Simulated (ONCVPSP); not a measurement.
## Pseudopotential generation for Fr (Z = 87): ONCV, PBEsol, scalar-relativistic.

ONCVPSP 4.0.1 was run on this input:

```
# ATOM AND REFERENCE CONFIGURATION
# atsym  z   nc   nv     iexc    psfile
  Fr 87.00   13    3  -116133      upf
#
#   n    l    f
    1    0    2.00
    2    0    2.00
    2    1    6.00
    3    0    2.00
    3    1    6.00
    3    2   10.00
    4    0    2.00
    4    1    6.00
    4    2   10.00
    4    3   14.00
    5    0    2.00
    5    1    6.00
    5    2   10.00
    6    0    2.00
    6    1    6.00
    7    0    1.00
#
# PSEUDOPOTENTIAL AND OPTIMIZATION
# lmax
    2
#
#   l,   rc,      ep,       ncon, nbas, qcut
    0    3.35    0.00    4    7    3.70
    1    2.15    0.00    4    7    4.10
    2    3.20    0.03    4    9    3.00
#
# LOCAL POTENTIAL
# lloc, lpopt,  rc(5),   dvloc0
    4    5    1.60    6.00
#
# VANDERBILT-KLEINMAN-BYLANDER PROJECTORs
# l, nproj, debl
    0    2    1.00
    1    2    0.80
    2    2    2.00
#
# MODEL CORE CHARGE
# icmod, fcfact, rcfact
    1    0.30    0.00
#
# LOG DERIVATIVE ANALYSIS
# epsh1, epsh2, depsh
   -3.00    5.00    0.02
#
# OUTPUT GRID
# rlmax, drl
    6.00    0.01
#
# TEST CONFIGURATIONS
# ncnf
    4
# nvcnf
#   n    l    f
    3
    6    0    2.00
    6    1    6.00
    7    0    0.00
#
    3
    6    0    2.00
    6    1    6.00
    7    0    0.50
#
    4
    6    0    2.00
    6    1    6.00
    7    0    0.00
    7    1    1.00
#
    3
    6    0    2.00
    6    1    5.00
    7    0    1.00
#
```

Command:

```bash
oncvpsp.x < Fr.dat > Fr.out
```

The program printed (shortened: citation, most of the input echo, consistency checks and plot data are left out):

```
ONCVPSP  (Optimized Norm-Conservinng Vanderbilt PSeudopotential)
scalar-relativistic version 4.0.1

#   n    l    f        energy (Ha)
    1    0    2.00    -3.7258929E+03
    2    0    2.00    -6.8161316E+02
    2    1    6.00    -5.7597133E+02
    3    0    2.00    -1.6812709E+02
    3    1    6.00    -1.3837012E+02
    3    2   10.00    -1.1037925E+02
    4    0    2.00    -4.0662511E+01
    4    1    6.00    -3.0927027E+01
    4    2   10.00    -2.0402502E+01
    4    3   14.00    -8.9750435E+00
    5    0    2.00    -8.1506278E+00
    5    1    6.00    -5.2736654E+00
    5    2   10.00    -2.1173089E+00
    6    0    2.00    -1.0485650E+00
    6    1    6.00    -4.4997080E-01
    7    0    1.00    -7.9745428E-02

Reference configufation results
  iterations    26
  all-electron total energy (Ha)   -2.42524199D+04

Begin loop to  construct optimized pseudo wave functions
and semi-local pseudopoentials for all angular momenta

Calculating optimized projector #   1

 for l=   0

    Fraction of norm inside rc  0.987164
    Optimizing pswf for qcut=   3.70 a_B^-1,  ecut=   6.83 Ha
    Residual kinetic energy error=  4.72D-07 Ha

    Energy error per electron        Cutoff
         Ha          eV             Ha
         0.01000     0.27211        1.48
         0.00100     0.02721        2.65
         0.00010     0.00272        4.68
         0.00001     0.00027        5.65

Calculating optimized projector #   2

 for l=   0

    Fraction of norm inside rc  0.111808
    Optimizing pswf for qcut=   3.70 a_B^-1,  ecut=   6.83 Ha
    Residual kinetic energy error=  3.26D-06 Ha

    Energy error per electron        Cutoff
         Ha          eV             Ha
         0.01000     0.27211        1.20
         0.00100     0.02721        2.91
         0.00010     0.00272        4.99
         0.00001     0.00027        6.43

   Wellstate for l =  1  n =  7
     eigenvalue =   0.3500
     asymptotic potential =   0.8500
     half-point radius =  5.1011

Calculating optimized projector #   1

 for l=   1

    Fraction of norm inside rc  0.499663
    Optimizing pswf for qcut=   4.11 a_B^-1,  ecut=   8.44 Ha
    Residual kinetic energy error=  1.21D-03 Ha

    Energy error per electron        Cutoff
         Ha          eV             Ha
         0.01000     0.27211        5.56
         0.00100     0.02721        9.14
         0.00010     0.00272       26.87
         0.00001     0.00027       32.70

Calculating optimized projector #   2

 for l=   1

    Fraction of norm inside rc  0.146244
    Optimizing pswf for qcut=   4.11 a_B^-1,  ecut=   8.44 Ha
    Residual kinetic energy error=  9.17D-04 Ha

    Energy error per electron        Cutoff
         Ha          eV             Ha
         0.01000     0.27211        5.02
         0.00100     0.02721        8.44
         0.00010     0.00272       17.12
         0.00001     0.00027       40.65

WARNING wellstate: moderately localized bound state found for n= 6 l=  2
WARNING scattering state with energy  0.05000000
WARNING will be used for the first projector

   Wellstate for l =  2  n =  6
     eigenvalue =   0.0500
     asymptotic potential =   0.5500
     half-point radius =  6.8104

   Wellstate for l =  2  n =  9
     eigenvalue =   2.0500
     asymptotic potential =   2.5500
     half-point radius =  6.1704

Calculating optimized projector #   1

 for l=   2

    Fraction of norm inside rc  0.396415
    Optimizing pswf for qcut=   3.00 a_B^-1,  ecut=   4.51 Ha
    Residual kinetic energy error=  3.79D-06 Ha

    Energy error per electron        Cutoff
         Ha          eV             Ha
         0.01000     0.27211        1.89
         0.00100     0.02721        2.76
         0.00010     0.00272        3.53
         0.00001     0.00027        4.21

Calculating optimized projector #   2

 for l=   2

    Fraction of norm inside rc  0.180245
    Optimizing pswf for qcut=   3.00 a_B^-1,  ecut=   4.51 Ha
    Residual kinetic energy error=  4.36D-04 Ha

    Energy error per electron        Cutoff
         Ha          eV             Ha
         0.01000     0.27211        3.66
         0.00100     0.02721        4.28
         0.00010     0.00272       11.97
         0.00001     0.00027       35.49

Construct Vanderbilt / Kleinmman-Bylander projectors

B matrix Hermiticity error, ll=   0
   1   2    5.3085E-05

  Orthonormal projector coefficients  2.4164E+00  7.6913E-01

B matrix Hermiticity error, ll=   1
   1   2    6.5824E-05

  Orthonormal projector coefficients  3.0263E+00  7.8064E-01

B matrix Hermiticity error, ll=   2
   1   2    6.7286E-05

  Orthonormal projector coefficients  1.8886E+00  3.1660E-01

Model core correction analysis
  based on d2Exc/dn_idn_j

d2excae - all-electron derivatives

   -2.176622D-02   -1.681886D-02   -8.964994D-04
   -1.688255D-02   -1.821764D-02   -1.052850D-03
   -1.112393D-03   -1.720514D-03   -5.394825D-04

d2excps - pseudofunction derivatives with no core correction

   -4.050184D-02   -2.056824D-02   -2.241898D-03
   -2.063387D-02   -2.111870D-02   -1.275143D-03
   -2.461342D-03   -1.950911D-03   -6.282723D-04

rms 2nd derivative error    6.593851E-03

Polynomial model core charge

d2excps - pseudofunction derivatives with core correction

   -1.835091D-02   -1.458416D-02   -8.360937D-04
   -1.464750D-02   -1.865446D-02   -9.569652D-04
   -1.051947D-03   -1.624609D-03   -5.351533D-04

rms 2nd derivative error    1.558851E-03

Pseudoatom total energy  -19.643374

Diagnostic tests using Vanderbilt-Kleinman-Bylander pseudopotentials
  1 or more projectors used as specified by nproj input data

   l    rcore       rmatch      e in        delta e   norm test  slope test

   0   3.3648674   3.4670320  -1.0485650   0.0000002   1.0001009   1.0000929
   0   3.3648674   3.4670320  -0.0797454   0.0000001   1.0000102   1.0000083

   1   2.1613116   2.2269337  -0.4499708  -0.0000021   1.0000600   1.0000747
   1   2.1613116   2.2269337   0.3500292   0.0000007   1.0001891   1.0001891

   2   3.2076288   3.3050194   0.0500000   0.0000006   1.0000290   1.0000290
   2   3.2076288   3.3050194   2.0500000   0.0000226   1.0001283   1.0001283

 Testing for bound ghosts
   n   l    E NL Schr. Eq   E Basis Diag.   E Cutoff

   1   0       -1.048565       -1.048322     16.93
   2   0       -0.079745       -0.072637     16.93

   2   1       -0.449973       -0.449242     47.42

   3   2       -0.007588        0.009778     42.95

 Testing for highly-localized positive-energy ghosts
       l    <radius>/rc     E Basis Diag.   E Cutoff

       0        0.878029        1.919320     16.93  WARNING - GHOST(+)

Test configuration 0

   n   l     f        eae           eps        diff
   1   0  2.0000-3725.89292583
   2   0  2.0000 -681.61315925
   2   1  6.0000 -575.97132875
   3   0  2.0000 -168.12708931
   3   1  6.0000 -138.37012183
   3   2 10.0000 -110.37925153
   4   0  2.0000  -40.66251118
   4   1  6.0000  -30.92702658
   4   2 10.0000  -20.40250219
   4   3 14.0000   -8.97504346
   5   0  2.0000   -8.15062782
   5   1  6.0000   -5.27366543
   5   2 10.0000   -2.11730889
   6   0  2.0000   -1.04856500   -1.04856476    2.44D-07
   6   1  6.0000   -0.44997080   -0.44997286   -2.06D-06
   7   0  1.0000   -0.07974543   -0.07974530    1.32D-07

    Total energies and differences
      AE_ref= -2.42524199D+04  AE_tst= -2.42524199D+04  dif=  0.00D+00
      PS_ref= -1.96433739D+01  PS_tst= -1.96433739D+01  dif=  1.42D-14
      PSP excitation error= -1.42D-14

Test configuration 1

   n   l     f        eae           eps        diff
   1   0  2.0000-3726.08800031
   2   0  2.0000 -681.80819298
   2   1  6.0000 -576.16634395
   3   0  2.0000 -168.32215060
   3   1  6.0000 -138.56517940
   3   2 10.0000 -110.57431086
   4   0  2.0000  -40.85754523
   4   1  6.0000  -31.12204959
   4   2 10.0000  -20.59751623
   4   3 14.0000   -9.17005460
   5   0  2.0000   -8.34547495
   5   1  6.0000   -5.46841937
   5   2 10.0000   -2.31187002
   6   0  2.0000   -1.24264738   -1.24365245   -1.01D-03
   6   1  6.0000   -0.64120160   -0.64122149   -1.99D-05

    Total energies and differences
      AE_ref= -2.42524199D+04  AE_tst= -2.42522740D+04  dif=  1.46D-01
      PS_ref= -1.96433739D+01  PS_tst= -1.94973999D+01  dif=  1.46D-01
      PSP excitation error= -4.16D-05

Test configuration 2

   n   l     f        eae           eps        diff
   1   0  2.0000-3725.98442620
   2   0  2.0000 -681.70464425
   2   1  6.0000 -576.06280693
   3   0  2.0000 -168.21858461
   3   1  6.0000 -138.46161576
   3   2 10.0000 -110.47074608
   4   0  2.0000  -40.75399664
   4   1  6.0000  -31.01850798
   4   2 10.0000  -20.49398029
   4   3 14.0000   -9.06652049
   5   0  2.0000   -8.24204451
   5   1  6.0000   -5.36504755
   5   2 10.0000   -2.20861867
   6   0  2.0000   -1.13973534   -1.14009515   -3.60D-04
   6   1  6.0000   -0.54016417   -0.54015984    4.32D-06
   7   0  0.5000   -0.14481288   -0.14483693   -2.41D-05

    Total energies and differences
      AE_ref= -2.42524199D+04  AE_tst= -2.42523640D+04  dif=  5.59D-02
      PS_ref= -1.96433739D+01  PS_tst= -1.95874777D+01  dif=  5.59D-02
      PSP excitation error= -8.31D-06

Test configuration 3

   n   l     f        eae           eps        diff
   1   0  2.0000-3725.94870823
   2   0  2.0000 -681.66897305
   2   1  6.0000 -576.02711869
   3   0  2.0000 -168.18297198
   3   1  6.0000 -138.42600092
   3   2 10.0000 -110.43513146
   4   0  2.0000  -40.71840415
   4   1  6.0000  -30.98291355
   4   2 10.0000  -20.45838510
   4   3 14.0000   -9.03092764
   5   0  2.0000   -8.20644821
   5   1  6.0000   -5.32942748
   5   2 10.0000   -2.17296827
   6   0  2.0000   -1.10429466   -1.10519249   -8.98D-04
   6   1  6.0000   -0.50375069   -0.50376011   -9.42D-06
   7   1  1.0000   -0.04619898   -0.04620017   -1.19D-06

    Total energies and differences
      AE_ref= -2.42524199D+04  AE_tst= -2.42523614D+04  dif=  5.85D-02
      PS_ref= -1.96433739D+01  PS_tst= -1.95848211D+01  dif=  5.86D-02
      PSP excitation error= -2.18D-05

Test configuration 4

   n   l     f        eae           eps        diff
   1   0  2.0000-3726.25494372
   2   0  2.0000 -681.97344776
   2   1  6.0000 -576.33176611
   3   0  2.0000 -168.48647165
   3   1  6.0000 -138.72950872
   3   2 10.0000 -110.73863590
   4   0  2.0000  -41.02115835
   4   1  6.0000  -31.28558108
   4   2 10.0000  -20.76095613
   4   3 14.0000   -9.33340552
   5   0  2.0000   -8.50693992
   5   1  6.0000   -5.62932428
   5   2 10.0000   -2.47075471
   6   0  2.0000   -1.38021893   -1.38243248   -2.21D-03
   6   1  5.0000   -0.75768079   -0.75788737   -2.07D-04
   7   0  1.0000   -0.27470617   -0.27466422    4.19D-05

    Total energies and differences
      AE_ref= -2.42524199D+04  AE_tst= -2.42518202D+04  dif=  6.00D-01
      PS_ref= -1.96433739D+01  PS_tst= -1.90431672D+01  dif=  6.00D-01
      PSP excitation error= -4.87D-04
```

The run took about 4.5 s on one core of a shared server CPU.
